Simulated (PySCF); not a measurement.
H$_{4}$Cl$_{2}$Ga$_{2}$, singlet, at a GFN2-xTB geometry (such geometries of metal compounds can be far from the true shape).

Here is a job for PySCF.
```python
from pyscf import gto, scf

mol = gto.M(
    atom='''
Ga    1.628237   -0.000363   -0.006191
Ga   -1.628237    0.000363    0.006191
Cl    0.000328    1.601139   -0.007613
H     2.365932    0.005961    1.355744
H     2.355551   -0.007014   -1.373697
Cl   -0.000328   -1.601139    0.007613
H    -2.355551    0.007014    1.373697
H    -2.365932   -0.005961   -1.355744
''',
    basis='def2-svp',
    charge=0,
    spin=0,
    verbose=4,
)

mf = scf.RHF(mol)
mf = mf.density_fit(auxbasis='def2-universal-jkfit')
mf.kernel()
```

Task: What HOMO-LUMO gap does DF-HF/def2-SVP run with PySCF give?

Result: 13.50 eV

Task: Give the total energy at the level DF-HF/def2-SVP.

Result: -4767.1536 Eh

Task: What HOMO energy does DF-HF/def2-SVP give?

Result: -11.38 eV

Task: Estimate the number of basis functions that DF-HF/def2-SVP returns for this input.

Result: 120

Task: What dipole moment does DF-HF/def2-SVP give?

Result: 0.00 D
